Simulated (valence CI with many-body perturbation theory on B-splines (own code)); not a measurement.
**Cm⁶⁴⁺: key properties**

Computed by valence CI with perturbative core correlation (CI+MBPT): four valence electrons over a frozen Dirac-Fock core [Ar] 3d10, radial functions for each j: 11 s, 11 p, 10 d, 8 f, 5 g, 2 h, with the one-electron correlation potential Σ1, the two-electron term Σ2, the three-electron term Σ3, Breit, model QED; selected CI, second order for the rest, scaled by the run's own slope (own B-spline code, finite nucleus).

The last digits are not significant, and no measured levels were compared; by estimate large intervals hold to a few tenths of a per cent, small ones and those within an open d or f shell to about a per cent. Among the levels kept, up to 560 cm⁻¹ of a level comes from second order outside the variational space, and about a tenth of that is noise between levels of different J, which matters for small intervals.

Levels are named by their leading jj configuration (3d3/2^4 stands for four electrons in 3d with j = 3/2), which in mixed levels can hold well under half, so a name can repeat and another be missing.

Rates and lifetimes use the calculated energies. Strong lines usually hold to 10 to 20 %, long lifetimes can be off by a factor of two.

Task: What is the ground level?

Result: (4s^2 4p1/2^2) J=0, composition 68 % 4s2.4p2 3P + 32 % 4s2.4p2 1S.

Task: How well does LS coupling describe the low levels?

Result: Among the lowest 20 levels the leading LS term, summed over configurations, holds 58 % on average. For single configurations the figures are 57 % in LS and 97 % in jj coupling. Terms mix most in the J = 2 level at 882.9 eV, where the leading one holds 26 %.

Task: What is the ionisation energy?

Result: 4793.3 eV; NIST lists 4791 ± 24 eV (theoretical).

Task: Name the longest-lived excited levels whose lifetime is computed, and their main decay.

Result: (4s^2 4p1/2 4p3/2) J=2 at 393.5 eV lives 25.4 ns, mostly by E2 to (4s^2 4p1/2^2) J=0; (4s^2 4p1/2 4p3/2) J=1 at 387.5 eV lives 2.89 ns, mostly by M1 to (4s^2 4p1/2^2) J=0.

Task: Where does the other parity begin?

Result: At (4s 4p1/2^2 4p3/2) J=2, 546.9 eV.

The run behind this took 86 s on one thread of AMD EPYC 9R45 (Zen 5). The host was shared with other jobs.
